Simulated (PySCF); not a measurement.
PySCF was given this input:
```python
from pyscf import gto, scf, dft

mol = gto.M(
    atom='''
Sb    0.083947   -0.147937    0.648144
C     1.595144    1.220621   -0.262054
C     1.094361    1.812295   -1.556277
H     2.478574    0.600135   -0.402695
H     1.813051    1.990871    0.474394
H     0.226906    2.450718   -1.403704
H     0.852167    1.048497   -2.292118
H     1.886444    2.435031   -1.973874
C    -1.878308    0.391271   -0.265072
C    -2.495213    1.632677    0.330805
H    -2.514139   -0.481379   -0.128578
H    -1.645758    0.518593   -1.321096
H    -1.842652    2.498878    0.234898
H    -2.740972    1.491456    1.381670
H    -3.422333    1.855039   -0.197372
C     0.546866   -2.164012   -0.178125
C     0.681755   -2.098578   -1.680054
H    -0.271377   -2.811154    0.131668
H     1.467657   -2.493535    0.299100
H     1.506492   -1.459496   -1.988228
H    -0.235555   -1.760683   -2.157783
H     0.892591   -3.103810   -2.046954
''',
    basis='3-21g',
    charge=1,
    spin=1,
    verbose=5,
)

mf = dft.UKS(mol)
mf.xc = 'm062x'
mf.kernel()
```

### Question
Predict the Mulliken (on the basis functions themselves) charges in atom order from M062X/3-21G (PySCF).

### Answer
Sb1 1.25, C2 -0.76, C3 -0.61, H4 0.27, H5 0.28, H6 0.23, H7 0.22, H8 0.28, C9 -0.76, C10 -0.60, H11 0.28, H12 0.27, H13 0.22, H14 0.23, H15 0.27, C16 -0.76, C17 -0.61, H18 0.28, H19 0.28, H20 0.23, H21 0.22, H22 0.28

### Question
Predict the nuclear repulsion energy from M062X/3-21G.

### Answer
723.9288 Eh

### Question
Estimate the HOMO energy that M062X/3-21G returns for this input.

### Answer
-12.78 eV

### Question
Give the total energy at the level M062X/3-21G.

### Answer
-6524.5803 Eh

These values belong to the state on which the SCF converged, which isn't shown to be the lowest.
